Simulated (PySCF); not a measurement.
PySCF input file for 1-chloro-2-methylprop-1-ene (C4H7Cl), SMILES C(Cl)=C(C)C, CAM-B3LYP/def2-TZVP. Geometry optimised at PBE0-D3(BJ)/def2-SVP.

```python
import numpy as np
from pyscf import gto, scf, dft, lo
from pyscf.data import radii
from pyscf.prop.polarizability import rks as pol

mol = gto.M(
    atom='''
    C     0.75012884    2.16388216    0.00000000
    C     0.02721894    0.85021617    0.00000000
    C    -1.46635502    0.90564198    0.00000000
    C     0.73280802   -0.28761432    0.00000000
    Cl    0.04130227   -1.87437302   -0.00000000
    H     1.84195804    2.03845973    0.00000000
    H     0.47221031    2.76116279    0.88477895
    H     0.47221032    2.76116279   -0.88477896
    H    -1.91374256   -0.09607986    0.00000000
    H    -1.83121565    1.45414031   -0.88449900
    H    -1.83121565    1.45414032    0.88449899
    H     1.82485187   -0.30140073    0.00000000
    ''',
    basis='def2-TZVP',
    charge=0,
    spin=0,
    symmetry=True,
    max_memory=1600,
    verbose=4,
)
mf = dft.RKS(mol, xc='cam-b3lyp').density_fit(auxbasis='def2-universal-jkfit')
mf.grids.level = 3
mf.conv_tol = 1e-10
mf.max_cycle = 100
mf.kernel()
mf.analyze()

# [left out here: the lines that compute and print the populations, bond orders and multipoles]
```

Program output:

```
PySCF version 2.14.0

[INPUT] verbose = 4
[INPUT] num. atoms = 12
[INPUT] num. electrons = 48
[INPUT] charge = 0
[INPUT] spin (= nelec alpha-beta = 2S) = 0
[INPUT] symmetry True subgroup None
[INPUT] Mole.unit = angstrom
[INPUT] Symbol           X                Y                Z      unit          X                Y                Z       unit  Magmom
[INPUT]  1 C      0.750128840000   2.163882160000   0.000000000000 AA    1.417538065738   4.089144648232   0.000000000000 Bohr   0.0
[INPUT]  2 C      0.027218940000   0.850216170000   0.000000000000 AA    0.051436342001   1.606675707977   0.000000000000 Bohr   0.0
[INPUT]  3 C     -1.466355020000   0.905641980000   0.000000000000 AA   -2.771009389181   1.711415309109   0.000000000000 Bohr   0.0
[INPUT]  4 C      0.732808020000  -0.287614320000   0.000000000000 AA    1.384806459685  -0.543512294303   0.000000000000 Bohr   0.0
[INPUT]  5 Cl     0.041302270000  -1.874373020000   0.000000000000 AA    0.078049978623  -3.542051663074   0.000000000000 Bohr   0.0
[INPUT]  6 H      1.841958040000   2.038459730000   0.000000000000 AA    3.480796228541   3.852130605655   0.000000000000 Bohr   0.0
[INPUT]  7 H      0.472210310000   2.761162790000   0.884778950000 AA    0.892348159096   5.217841458440   1.671989896280 Bohr   0.0
[INPUT]  8 H      0.472210320000   2.761162790000  -0.884778960000 AA    0.892348177993   5.217841458440  -1.671989915178 Bohr   0.0
[INPUT]  9 H     -1.913742560000  -0.096079860000   0.000000000000 AA   -3.616449311324  -0.181564621487   0.000000000000 Bohr   0.0
[INPUT] 10 H     -1.831215650000   1.454140310000  -0.884499000000 AA   -3.460496053517   2.747926932590  -1.671460867452 Bohr   0.0
[INPUT] 11 H     -1.831215650000   1.454140320000   0.884498990000 AA   -3.460496053517   2.747926951487   1.671460848554 Bohr   0.0
[INPUT] 12 H      1.824851870000  -0.301400730000   0.000000000000 AA    3.448470252200  -0.569564833444   0.000000000000 Bohr   0.0

nuclear repulsion = 210.879620038088
point group symmetry = Cs
symmetry origin: [-1.96846464e-09 -1.96846480e-09 -7.87385888e-10]
symmetry axis x: [ 1.00000000e+00 -1.29413747e-09  1.39723033e-10]
symmetry axis y: [-1.29413747e-09 -1.00000000e+00  2.81849312e-10]
symmetry axis z: [-1.39723033e-10  2.81849282e-10  1.00000000e+00]
num. orbitals of irrep A' = 136
num. orbitals of irrep A" = 67
number of shells = 85
number of NR pGTOs = 303
number of NR cGTOs = 203
basis = def2-TZVP
ecp = {}


[settings echo left out]
init E= -617.294095408632
HOMO (A") = -0.261727115662438  LUMO (A") = -0.026158582790929  gap/eV = 6.41015
cycle= 1 E= -616.790247065342  delta_E= 0.504  |g|= 0.294  |ddm|=  2.5
HOMO (A") = -0.285557279524781  LUMO (A") = 0.0514347589571393  gap/eV = 9.17002
cycle= 2 E= -616.8005920588  delta_E= -0.0103  |g|= 0.246  |ddm|= 0.55
HOMO (A") = -0.294225701399922  LUMO (A") = 0.0494474447225119  gap/eV = 9.35182
cycle= 3 E= -616.813481780467  delta_E= -0.0129  |g|= 0.0645  |ddm|= 0.227
HOMO (A") = -0.300467270260253  LUMO (A") = 0.0465442230803266  gap/eV = 9.44266
cycle= 4 E= -616.81437916144  delta_E= -0.000897  |g|= 0.0258  |ddm|= 0.0594
HOMO (A") = -0.299012951733172  LUMO (A") = 0.0474832687415372  gap/eV = 9.42864
cycle= 5 E= -616.814528353128  delta_E= -0.000149  |g|= 0.00413  |ddm|= 0.0212
HOMO (A") = -0.298447801484103  LUMO (A") = 0.0480807902687861  gap/eV = 9.42952
cycle= 6 E= -616.814532617003  delta_E= -4.26e-06  |g|= 0.00156  |ddm|= 0.00627
HOMO (A") = -0.298698528002785  LUMO (A") = 0.0478383845454431  gap/eV = 9.42975
cycle= 7 E= -616.814533255115  delta_E= -6.38e-07  |g|= 0.000423  |ddm|= 0.00211
HOMO (A") = -0.298633769030596  LUMO (A") = 0.0479214250806326  gap/eV = 9.43025
cycle= 8 E= -616.814533313107  delta_E= -5.8e-08  |g|= 0.000173  |ddm|= 0.000952
HOMO (A") = -0.298644551094265  LUMO (A") = 0.0479062213738555  gap/eV = 9.43013
cycle= 9 E= -616.814533322043  delta_E= -8.94e-09  |g|= 3.39e-05  |ddm|= 0.000258
HOMO (A") = -0.298645849602007  LUMO (A") = 0.0479070722956525  gap/eV = 9.43019
cycle= 10 E= -616.814533322414  delta_E= -3.7e-10  |g|= 1.2e-05  |ddm|= 7.73e-05
HOMO (A") = -0.298645043623026  LUMO (A") = 0.0479072818368209  gap/eV = 9.43017
cycle= 11 E= -616.814533322448  delta_E= -3.44e-11  |g|= 2.95e-06  |ddm|= 1.64e-05
HOMO (A") = -0.298645244313798  LUMO (A") = 0.0479071824728425  gap/eV = 9.43017
Extra cycle  E= -616.814533322449  delta_E= -9.09e-13  |g|= 2.94e-06  |ddm|= 5.5e-06
converged SCF energy = -616.814533322449
**** SCF Summaries ****
Total Energy =                        -616.814533322449165
Nuclear Repulsion Energy =             210.879620038088007
One-electron Energy =                -1263.641854876844491
Two-electron Energy =                  435.947701516307347
Two-electron Coulomb Energy =          488.434209660818965
DFT Exchange-Correlation Energy =      -52.486508144511596
HOMO-LUMO gap [eV] =                     9.430171861459067
Wave-function symmetry = A'
occupancy for each irrep:     A'   A"
                              19    5
[...]
pop of  1 C 2py           1.01969
pop of  1 C 2pz           0.94979
pop of  1 C 3px           0.00332
pop of  1 C 3py           0.00381
pop of  1 C 3pz           0.00371
pop of  1 C 4px           0.00030
pop of  1 C 4py           0.00079
pop of  1 C 4pz           0.00022
pop of  1 C 3dxy          0.00117
pop of  1 C 3dyz          0.00122
pop of  1 C 3dz^2         0.00178
pop of  1 C 3dxz          0.00064
pop of  1 C 3dx2-y2       0.00087
pop of  1 C 4dxy          0.00054
pop of  1 C 4dyz          0.00008
pop of  1 C 4dz^2         0.00008
pop of  1 C 4dxz          0.00017
pop of  1 C 4dx2-y2       0.00055
pop of  1 C 4f-3          0.00010
pop of  1 C 4f-2          0.00007
pop of  1 C 4f-1          0.00046
pop of  1 C 4f+0          0.00025
pop of  1 C 4f+1          0.00046
pop of  1 C 4f+2          0.00003
pop of  1 C 4f+3          0.00096
pop of  2 C 1s            1.99988
pop of  2 C 2s            1.01486
pop of  2 C 3s            0.00216
pop of  2 C 4s            0.00071
pop of  2 C 5s            0.00003
pop of  2 C 2px           1.03194
pop of  2 C 2py           1.14446
pop of  2 C 2pz           1.12550
pop of  2 C 3px           0.00350
pop of  2 C 3py           0.00244
pop of  2 C 3pz           0.00184
pop of  2 C 4px           0.00065
pop of  2 C 4py           0.00025
pop of  2 C 4pz           0.00011
pop of  2 C 3dxy          0.00050
pop of  2 C 3dyz          0.00137
pop of  2 C 3dz^2         0.00114
pop of  2 C 3dxz          0.00040
pop of  2 C 3dx2-y2       0.00162
pop of  2 C 4dxy          0.00050
pop of  2 C 4dyz          0.00010
pop of  2 C 4dz^2         0.00013
pop of  2 C 4dxz          0.00014
pop of  2 C 4dx2-y2       0.00013
pop of  2 C 4f-3          0.00005
pop of  2 C 4f-2          0.00008
pop of  2 C 4f-1          0.00096
pop of  2 C 4f+0          0.00002
pop of  2 C 4f+1          0.00033
pop of  2 C 4f+2          0.00003
pop of  2 C 4f+3          0.00071
pop of  3 C 1s            1.99989
pop of  3 C 2s            1.01370
pop of  3 C 3s            0.00437
pop of  3 C 4s            0.00083
pop of  3 C 5s            0.00008
pop of  3 C 2px           1.07613
pop of  3 C 2py           0.90931
pop of  3 C 2pz           1.11984
pop of  3 C 3px           0.00397
pop of  3 C 3py           0.00632
pop of  3 C 3pz           0.00341
pop of  3 C 4px           0.00056
pop of  3 C 4py           0.00128
pop of  3 C 4pz           0.00030
pop of  3 C 3dxy          0.00320
pop of  3 C 3dyz          0.00197
pop of  3 C 3dz^2         0.00278
pop of  3 C 3dxz          0.00054
pop of  3 C 3dx2-y2       0.00166
pop of  3 C 4dxy          0.00014
pop of  3 C 4dyz          0.00008
pop of  3 C 4dz^2         0.00008
pop of  3 C 4dxz          0.00003
pop of  3 C 4dx2-y2       0.00059
pop of  3 C 4f-3          0.00026
pop of  3 C 4f-2          0.00001
pop of  3 C 4f-1          0.00074
pop of  3 C 4f+0          0.00052
pop of  3 C 4f+1          0.00065
pop of  3 C 4f+2          0.00007
pop of  3 C 4f+3          0.00136
pop of  4 Cl 1s           1.99999
pop of  4 Cl 2s           1.99968
pop of  4 Cl 3s           1.85482
pop of  4 Cl 4s           0.00308
pop of  4 Cl 5s           0.00019
pop of  4 Cl 2px          1.99992
pop of  4 Cl 2py          1.99989
pop of  4 Cl 2pz          1.99992
pop of  4 Cl 3px          1.86215
pop of  4 Cl 3py          1.37748
pop of  4 Cl 3pz          1.93896
pop of  4 Cl 4px          0.00319
pop of  4 Cl 4py          0.00416
pop of  4 Cl 4pz          0.00148
pop of  4 Cl 5px          0.00014
pop of  4 Cl 5py          0.00036
pop of  4 Cl 5pz          0.00014
pop of  4 Cl 6px          0.00017
pop of  4 Cl 6py          0.00007
pop of  4 Cl 6pz          0.00006
pop of  4 Cl 3dxy         0.00456
pop of  4 Cl 3dyz         0.00452
pop of  4 Cl 3dz^2        0.00278
pop of  4 Cl 3dxz         0.00060
pop of  4 Cl 3dx2-y2      0.00495
pop of  4 Cl 4dxy         0.00027
pop of  4 Cl 4dyz         0.00003
pop of  4 Cl 4dz^2        0.00001
pop of  4 Cl 4dxz         0.00002
pop of  4 Cl 4dx2-y2      0.00023
pop of  4 Cl 4f-3         0.00020
pop of  4 Cl 4f-2         0.00008
pop of  4 Cl 4f-1         0.00023
pop of  4 Cl 4f+0         0.00010
pop of  4 Cl 4f+1         0.00005
pop of  4 Cl 4f+2         0.00007
pop of  4 Cl 4f+3         0.00037
pop of  5 H 1s            0.87942
pop of  5 H 2s            0.00351
pop of  5 H 3s            0.00220
pop of  5 H 2px           0.00073
pop of  5 H 2py           0.00003
pop of  5 H 2pz           0.00002
pop of  6 H 1s            0.87705
pop of  6 H 2s            0.00346
pop of  6 H 3s            0.00232
pop of  6 H 2px           0.00006
pop of  6 H 2py           0.00027
pop of  6 H 2pz           0.00048
pop of  7 H 1s            0.87705
pop of  7 H 2s            0.00346
pop of  7 H 3s            0.00232
pop of  7 H 2px           0.00006
pop of  7 H 2py           0.00027
pop of  7 H 2pz           0.00048
pop of  8 H 1s            0.86614
pop of  8 H 2s            0.00394
pop of  8 H 3s            0.00239
pop of  8 H 2px           0.00022
pop of  8 H 2py           0.00061
pop of  8 H 2pz           0.00003
pop of  9 H 1s            0.87562
pop of  9 H 2s            0.00344
pop of  9 H 3s            0.00228
pop of  9 H 2px           0.00016
pop of  9 H 2py           0.00018
pop of  9 H 2pz           0.00047
pop of  10 H 1s           0.87562
pop of  10 H 2s           0.00344
pop of  10 H 3s           0.00228
pop of  10 H 2px          0.00016
pop of  10 H 2py          0.00018
pop of  10 H 2pz          0.00047
pop of  11 H 1s           0.86394
pop of  11 H 2s           0.00499
pop of  11 H 3s           0.00282
pop of  11 H 2px          0.00083
pop of  11 H 2py          0.00022
pop of  11 H 2pz          0.00019
 [note: PySCF takes these on meta-Lowdin orbitals]
 ** Mulliken atomic charges  **
charge of    0C =     -0.32449
charge of    1C =      0.04442
charge of    2C =     -0.33651
charge of    3C =     -0.15468
charge of    4Cl =     -0.06492
charge of    5H =      0.11410
charge of    6H =      0.11635
charge of    7H =      0.11635
charge of    8H =      0.12669
charge of    9H =      0.11784
charge of   10H =      0.11784
charge of   11H =      0.12701
Dipole moment(X, Y, Z, Debye):  0.14944,  1.94397, -0.00000
Mulliken charges [-0.3442  0.001  -0.3422 -0.0993 -0.1017  0.1177  0.1254  0.1254  0.1354
  0.1242  0.1242  0.1341] spin [0. 0. 0. 0. 0. 0. 0. 0. 0. 0. 0. 0.]
lowdin charges [-0.2626 -0.2641 -0.2707 -0.4617  0.3477  0.1286  0.1304  0.1304  0.1267
  0.1328  0.1328  0.1297] spin [0. 0. 0. 0. 0. 0. 0. 0. 0. 0. 0. 0.]
meta_lowdin charges [-0.3245  0.0444 -0.3365 -0.1547 -0.0649  0.1141  0.1164  0.1164  0.1267
  0.1178  0.1178  0.127 ] spin [0. 0. 0. 0. 0. 0. 0. 0. 0. 0. 0. 0.]
IAO charges [-0.4052  0.0331 -0.4181 -0.1991 -0.043   0.1423  0.1441  0.1441  0.1545
  0.1457  0.1457  0.1559] spin [0. 0. 0. 0. 0. 0. 0. 0. 0. 0. 0. 0.]
bond order C1-C2: Mayer 0.944, Wiberg (Lowdin) 1.229
bond order C1-C3: Mayer -0.029, Wiberg (Lowdin) 0.145
bond order C2-C3: Mayer 0.957, Wiberg (Lowdin) 1.240
bond order C1-C4: Mayer 0.016, Wiberg (Lowdin) 0.237
bond order C2-C4: Mayer 1.861, Wiberg (Lowdin) 1.977
bond order C3-C4: Mayer -0.003, Wiberg (Lowdin) 0.213
bond order C2-Cl5: Mayer 0.050, Wiberg (Lowdin) 0.201
bond order C4-Cl5: Mayer 1.122, Wiberg (Lowdin) 1.704
bond order C1-H6: Mayer 0.983, Wiberg (Lowdin) 0.892
bond order C1-H7: Mayer 0.966, Wiberg (Lowdin) 0.889
bond order C1-H8: Mayer 0.966, Wiberg (Lowdin) 0.889
bond order C3-H9: Mayer 0.975, Wiberg (Lowdin) 0.890
bond order C3-H10: Mayer 0.965, Wiberg (Lowdin) 0.886
bond order C3-H11: Mayer 0.965, Wiberg (Lowdin) 0.886
bond order C2-H12: Mayer -0.010, Wiberg (Lowdin) 0.112
bond order C4-H12: Mayer 0.957, Wiberg (Lowdin) 0.866
dipole / D [ 0.1494  1.944  -0.    ] traceless quadrupole (Buckingham) / D A [[ 2.8884  0.0632  0.    ]
 [ 0.0632 -0.7946 -0.    ]
 [ 0.     -0.     -2.0939]]
ESP charges [-0.7144  0.562  -0.5388 -0.4792 -0.057   0.1775  0.186   0.186   0.1477
  0.1466  0.1466  0.237 ]
Isotropic polarizability 62.1173843676
Polarizability anisotropy 33.5292383526
 [note: in bohr^3; PySCF takes this from the diagonal elements only, leaving out the xy element of -3.42, so the rotation-invariant anisotropy is slightly larger]
```

Self-consistency was reached.

Cost: very roughly 90 core-seconds.
